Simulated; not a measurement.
Consider the ligand exchange at the Si–C bond: `CC#CC[SiH3]` + `CS[Si]O` → `CS[Si]O[SiH3]` + `CC#CC`.

Gas-phase electronic energies from the program, PBE0-D4/def2-TZVP geometries. CBS: MP2 limit from def2 TZ/QZ plus the TZ coupled-cluster correction, frozen cores. This one scheme is used for every species. Functionals use def2-TZVPP. B3LYP here is the variant with VWN-RPA as its local correlation; programs differ in this. One conformer a species, not always the lowest.

`CC#CC[SiH3]`:

Cartesian coordinates in Å:
```
C 1.741 -2.171 0.059
C 0.664 -1.224 -0.163
C -0.236 -0.450 -0.356
C -1.285 0.529 -0.547
Si -0.906 2.105 0.425
H 2.208 -2.462 -0.885
H 1.370 -3.079 0.542
H 2.517 -1.745 0.700
H -1.394 0.787 -1.606
H -2.253 0.136 -0.215
H 0.377 2.687 -0.043
H -0.807 1.791 1.873
H -1.996 3.097 0.216
```

`CS[Si]O`:

Z-matrix (Å, degrees):
```
C
S 1 1.813
H 1 1.089 2 109.1
H 1 1.089 2 109.1 3 -119.7
H 1 1.092 2 110.5 3 120.1
Si 2 2.146 1 99.6 3 -120.1
O 6 1.649 2 101.1 1 180.0
H 7 0.961 6 121.6 2 -0.0
```

`CS[Si]O[SiH3]`:

```xyz
11

C     0.846    1.645   -1.255
S     0.187    0.475   -2.472
Si   -0.672   -1.180   -1.424
O    -0.405   -0.761    0.153
Si   -0.667   -1.334    1.675
H     0.660    1.283   -0.246
H     0.358    2.608   -1.400
H     1.917    1.753   -1.420
H     0.643   -1.512    2.347
H    -1.384   -2.634    1.622
H    -1.481   -0.343    2.420
```

`CC#CC`:

```xyz
10

C     1.770    0.898   -0.523
C     0.518    0.263   -0.153
C    -0.518   -0.263    0.153
C    -1.770   -0.898    0.523
H     2.287    1.290    0.356
H     2.440    0.189   -1.016
H     1.600    1.731   -1.210
H    -2.625   -0.301    0.195
H    -1.858   -1.888    0.068
H    -1.844   -1.020    1.607
```

```tsv
level	ΔE (kcal/mol)
PBE0-D4	-21.0
B3LYP-D4	-24.2
ωB97X-V	-22.7
PBE	-19.7
PBE0	-20.7
CCSD(T)/def2-TZVPP	-23.2
HF/def2-QZVPP	-28.0
HF/CBS(def2)	-28.0
```

Task: What does CCSD(T)/CBS give? (Best estimate.)

Result: Computed: -23.0 kcal/mol. The listed levels differ from it by 2.0, -1.2, 0.3, 3.3, 2.3, -0.2, -5.0, -5.0 kcal/mol.

Largest T1 diagnostic among the species: 0.014.

From PBE to PBE0 (25 % exact exchange), in def2-TZVPP and without D4, ΔE moves by −1.0 kcal/mol. In def2-TZVPP, CCSD(T) changes the Hartree–Fock value by +4.4 kcal/mol (the triples alone add +0.6 kcal/mol) and MP2 changes it by +4.6 kcal/mol.

CCSD(T)/CBS has its own doubt, a few kJ/mol and more with outer-core shells, so smaller differences from it don't rank the levels.

Wall times of runs on species here (8 to 13 atoms): PBE0-D4/def2-TZVPP single point (4 runs), 2.4 to 3.2 s each on 2 to 4 threads; B3LYP-D4/def2-TZVPP single point (4 runs), 3.6 to 5.5 s each on 2 to 4 threads; MP2/def2-QZVPP single point (3 runs), 16 to 27 s each on 2 to 4 threads; CCSD(T)/def2-QZVPP single point, 31 s on one NVIDIA H100 GPU, with 2 threads; CCSD(T)/def2-TZVPP single point (4 runs), 15 s to 3.1 min each on 2 to 4 threads, plus one NVIDIA H100 GPU for one of the runs; PBE0-D4/def2-TZVP vibrational analysis (3 runs), 92 s to 3.1 min each on 2 to 4 threads. They ran on various AMD EPYC, Arm Neoverse and Intel Xeon processors (where recorded). Some hosts and some GPUs were shared with other jobs. The program was a development build.
